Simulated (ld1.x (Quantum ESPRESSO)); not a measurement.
**polonium (Po): PAW pseudisation with PBE, scalar-relativistic reference atom.**

- Element: Po
- Generator: ld1.x (Quantum ESPRESSO) 7.5
- Type: PAW
- Functional: PBE
- Relativity: scalar-relativistic
- Frozen core: [Xe] 4f14 5d10
- Valence charge: 6
- Reference configuration: 6s1.75 6p4.25
- Partial waves: 6s (bound): rcut 1.40, rcutus 1.75 bohr; 6s channel at 0.1 Ry: rcut 1.40, rcutus 1.75 bohr; 6p (bound): rcut 1.75, rcutus 2.10 bohr; 6p channel at 0.35 Ry: rcut 1.75, rcutus 2.10 bohr; 6d channel at -0.1 Ry: rc 2.15 bohr
- Local potential: the d channel
- Core correction: Bessel-smoothed model core inside 1.10 bohr
- Augmentation charge: BESSEL, radius 1.10 bohr

Question: Is a potential produced?

Answer: No. ld1.x (Quantum ESPRESSO) 7.5 stopped with "new_paw_hamiltonian: negative rho": the spherical valence density built from the smooth waves and the augmentation charge turned negative at some radius.

Timing: the calculation behind this lasted 0.18 s of wall time on one thread (processor not recorded).
